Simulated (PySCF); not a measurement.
C5H5Ga (SMILES [Ga+].c1cc[cH-]c1), singlet, at a GFN2-xTB geometry (such geometries of metal compounds can be far from the true shape); MN15/3-21G (PySCF).

Input for PySCF:
```python
from pyscf import gto, scf, dft

mol = gto.Mole()
mol.atom = '''
    Ga    0.82046811    0.07834816   -0.84393474
    C    -0.22664510   -1.09131291    1.11797043
    C    -1.23694331   -0.96981387    0.14704436
    C    -1.52780411    0.39740014   -0.00880099
    C    -0.69726776    1.12088583    0.86580735
    C     0.10689274    0.20081057    1.56219039
    H     0.14049946   -2.01641121    1.53457804
    H    -1.77666302   -1.78585216   -0.30787105
    H    -2.32860640    0.80860100   -0.60360638
    H    -0.75256370    2.18150219    1.05606823
    H     0.77342765    0.43554862    2.37753887
'''
mol.basis = '3-21g'
mol.verbose = 4
mol.build()

mf = dft.RKS(mol)
mf.xc = 'mn15'
mf.grids.prune = dft.gen_grid.sg1_prune
mf.kernel()
mf.analyze()
```

What the program printed (banner, timings and long lists left out):

```
PySCF version 2.14.0

[INPUT] verbose = 4
[INPUT] num. atoms = 11
[INPUT] num. electrons = 66
[INPUT] charge = 0
[INPUT] spin (= nelec alpha-beta = 2S) = 0
[INPUT] symmetry False subgroup None
[INPUT] Mole.unit = angstrom
[INPUT] Symbol           X                Y                Z      unit          X                Y                Z       unit  Magmom
[INPUT]  1 Ga     0.820468110000   0.078348160000  -0.843934740000 AA    1.550460021840   0.148056564764  -1.594805525606 Bohr   0.0
[INPUT]  2 C     -0.226645100000  -1.091312910000   1.117970430000 AA   -0.428297166475  -2.062282516102   2.112657928062 Bohr   0.0
[INPUT]  3 C     -1.236943310000  -0.969813870000   0.147044360000 AA   -2.337484087513  -1.832682606105   0.277873568562 Bohr   0.0
[INPUT]  4 C     -1.527804110000   0.397400140000  -0.008800990000 AA   -2.887131339885   0.750977426464  -0.016631460725 Bohr   0.0
[INPUT]  5 C     -0.697267760000   1.120885830000   0.865807350000 AA   -1.317645101889   2.118167235606   1.636138768135 Bohr   0.0
[INPUT]  6 C      0.106892740000   0.200810570000   1.562190390000 AA    0.201998003304   0.379476980218   2.952111991527 Bohr   0.0
[INPUT]  7 H      0.140499460000  -2.016411210000   1.534578040000 AA    0.265505500049  -3.810464941403   2.899932212372 Bohr   0.0
[INPUT]  8 H     -1.776663020000  -1.785852160000  -0.307871050000 AA   -3.357406523443  -3.374771481363  -0.581791966182 Bohr   0.0
[INPUT]  9 H     -2.328606400000   0.808601000000  -0.603606380000 AA   -4.400428347909   1.528034434049  -1.140650745240 Bohr   0.0
[INPUT] 10 H     -0.752563700000   2.181502190000   1.056068230000 AA   -1.422139284289   4.122441679239   1.995679723554 Bohr   0.0
[INPUT] 11 H      0.773427650000   0.435548620000   2.377538870000 AA    1.461566435666   0.823067605732   4.492897314808 Bohr   0.0

nuclear repulsion = 370.954250265107
number of shells = 45
number of NR pGTOs = 144
number of NR cGTOs = 77
basis = 3-21g
ecp = {}

******** <class 'pyscf.dft.rks.RKS'> ********
method = RKS
initial guess = minao
damping factor = 0
level_shift factor = 0
DIIS = <class 'pyscf.scf.diis.CDIIS'>
diis_start_cycle = 1
diis_space = 8
diis_damp = 0
SCF conv_tol = 1e-09
SCF conv_tol_grad = None
SCF max_cycles = 50
direct_scf = True
direct_scf_tol = 1e-13
XC library pyscf.dft.libxc version 7.1.2
    S. Lehtola, C. Steigemann, M. J. T. Oliveira, and M. A. L. Marques,  SoftwareX 7, 1–5 (2018)
XC functionals = mn15
    H. S. Yu, X. He, S. L. Li, and D. G. Truhlar,  Chem. Sci. 7, 5032–5051 (2016)
    H. S. Yu, X. He, S. L. Li, and D. G. Truhlar,  Chem. Sci. 7, 5032–5051 (2016)
radial grids:
    Treutler-Ahlrichs [JCP 102, 346 (1995); DOI:10.1063/1.469408] (M4) radial grids

becke partition: Becke, JCP 88, 2547 (1988); DOI:10.1063/1.454033
pruning grids: <function sg1_prune>
grids dens level: 3
symmetrized grids: False
atomic radii adjust function: <function treutler_atomic_radii_adjust>
small_rho_cutoff = 0
Set gradient conv threshold to 3.16228e-05
Initial guess from minao.
Traceback (most recent call last):
  File "input.py", line 24, in <module>
  File "<string>", line 2, in kernel
  File "site-packages/pyscf/scf/hf.py", line 2099, in scf
  File "site-packages/pyscf/scf/hf.py", line 132, in kernel
  File "site-packages/pyscf/dft/rks.py", line 70, in get_veff
  File "site-packages/pyscf/dft/rks.py", line 506, in initialize_grids
  File "site-packages/pyscf/dft/gen_grid.py", line 653, in build
  File "<string>", line 6, in gen_atomic_grids
  File "site-packages/pyscf/dft/gen_grid.py", line 318, in gen_atomic_grids
  File "site-packages/pyscf/dft/gen_grid.py", line 81, in sg1_prune
IndexError: index 31 is out of bounds for axis 0 with size 19
```

The input was rejected before any calculation.
